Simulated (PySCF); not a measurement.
Species: C7H12O.
Structure used (PBE0-D3(BJ)/def2-SVP), in Å, numbered top down from 1:
```
atom  x, y, z in Å
C1     2.7384   -0.1963   -0.1068
O2     1.5998    0.6023   -0.0380
C3     0.4310   -0.0671    0.3713
C4    -0.5801    0.9841    0.7262
C5    -1.8853    0.8789    0.4599
C6    -2.4942   -0.3087   -0.2235
C7    -1.5233   -1.4826   -0.3034
C8    -0.1232   -1.0197   -0.6856
H9     3.5971    0.4629   -0.2977
H10    2.9192   -0.7396    0.8430
H11    2.6951   -0.9447   -0.9210
H12    0.6654   -0.6550    1.2894
H13   -0.1772    1.8721    1.2226
H14   -2.5547    1.6997    0.7390
H15   -2.8166   -0.0083   -1.2387
H16   -3.4207   -0.6074    0.2959
H17   -1.4791   -1.9831    0.6801
H18   -1.8896   -2.2371   -1.0168
H19    0.5450   -1.8844   -0.8196
H20   -0.1473   -0.4732   -1.6443
```

The closed-shell ground state was solved at several levels (PySCF, density fitting, gas phase, non-relativistic).

```json
{"level": "PBE0/def2-SVPD", "basis functions": "259", "HOMO (eV)": "-6.92", "LUMO (eV)": "0.32", "gap (eV)": "7.24", "dipole (D)": "1.49"}
{"level": "PBE0/pcSseg-1", "basis functions": "196", "HOMO (eV)": "-6.89", "LUMO (eV)": "0.44", "gap (eV)": "7.33", "dipole (D)": "1.48"}
```

Task: What might wB97X-D/pcSseg-1 (196 basis functions) give for the same quantities?

Result: HOMO -8.75 eV, LUMO 2.26 eV, gap 11.01 eV, dipole 1.52 D.

Task: Over all these levels, which gives the widest orbital gap and which the narrowest?

Result: wB97X-D/pcSseg-1 (range-separated hybrid) has the widest, 11.01 eV, and PBE0/def2-SVPD (global hybrid, 25 % exact exchange) the narrowest, 7.24 eV. Functional and basis both differ between the two, so the spread mixes both effects.

Task: How far do the dipole and the HOMO energy spread over the levels?

Result: The dipole runs from 1.48 to 1.52 D (mean 1.49 D) and the HOMO from -8.75 to -6.89 eV.

One conformer stands for the species.

Wall times with 20 atoms in the input: PBE0/pcSseg-1 NMR shielding, 37 s; wB97X-D/pcSseg-1 NMR shielding, 45 s; TDDFT PBE0/def2-SVPD, 4.6 min. They ran on one thread (processor not recorded). This isn't a like-for-like benchmark.
